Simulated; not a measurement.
One change: `C[S][Ga]([F])[F]` becomes `C=[CH][Ga]([F])[F]`.

PBE0-D4/def2-TZVP geometries, multiplicity 1. Each molecule was computed in one conformer, which needn't be the lowest.

Scalar relativity is left out up to krypton.

```tsv
property	`C[S][Ga]([F])[F]`
HOMO–LUMO gap (B3LYP/def2-TZVPP) / eV	5.85
HOMO energy (PBE/def2-TZVPP) / eV	-6.64
LUMO energy (B3LYP/def2-TZVPP) / eV	-1.81
size of the dipole moment (PBE/def2-TZVPP) / D	3.10
zero-point energy (PBE0-D4/def2-TZVP) / kJ/mol	113.7
size of the dipole moment (ωB97M-V/def2-TZVPP) / D	3.07
```

**Question.** What does the change do to each property? (Best estimate.)

**Answer.** The program gave:
```json
{"property": "HOMO–LUMO gap (B3LYP/def2-TZVPP) / eV", "`C=[CH][Ga]([F])[F]`": "6.72", "shift": "0.87"}
{"property": "HOMO energy (PBE/def2-TZVPP) / eV", "`C=[CH][Ga]([F])[F]`": "-7.80", "shift": "-1.16"}
{"property": "LUMO energy (B3LYP/def2-TZVPP) / eV", "`C=[CH][Ga]([F])[F]`": "-1.99", "shift": "-0.18"}
{"property": "size of the dipole moment (PBE/def2-TZVPP) / D", "`C=[CH][Ga]([F])[F]`": "3.57", "shift": "0.47"}
{"property": "zero-point energy (PBE0-D4/def2-TZVP) / kJ/mol", "`C=[CH][Ga]([F])[F]`": "121.6", "shift": "7.9"}
{"property": "size of the dipole moment (ωB97M-V/def2-TZVPP) / D", "`C=[CH][Ga]([F])[F]`": "3.64", "shift": "0.57"}
```

With PBE0 the HOMO falls by 1.07 eV and the LUMO falls by 0.28 eV, so the gap widens by about 0.79 eV. PBE moves the HOMO by -1.16 eV and ωB97M-V by -1.14 eV. Dipoles are sizes alone; their direction can turn.

B3LYP here is the variant with VWN-RPA as its local correlation; programs differ in this.

Positive LUMOs are unbound, so they and the gaps depend on the basis.

Wall times of runs on species here (8 atoms): PBE0-D4/def2-TZVPP single point (2 runs), 1.3 to 3.3 s each; B97M-V/def2-TZVPP single point (2 runs), 2.7 to 8.5 s each; wB97M-V/def2-TZVPP single point (2 runs), 4.2 to 12 s each; PBE0-D4/def2-TZVP relaxation (2 runs), 14 to 66 s each; PBE0-D4/def2-TZVP vibrational analysis (2 runs), 58 s to 2.1 min each. They ran on 4 threads of Arm Neoverse V2 or Intel Xeon 6975P-C. The hosts were shared, so the times are rough. The program was a development build.
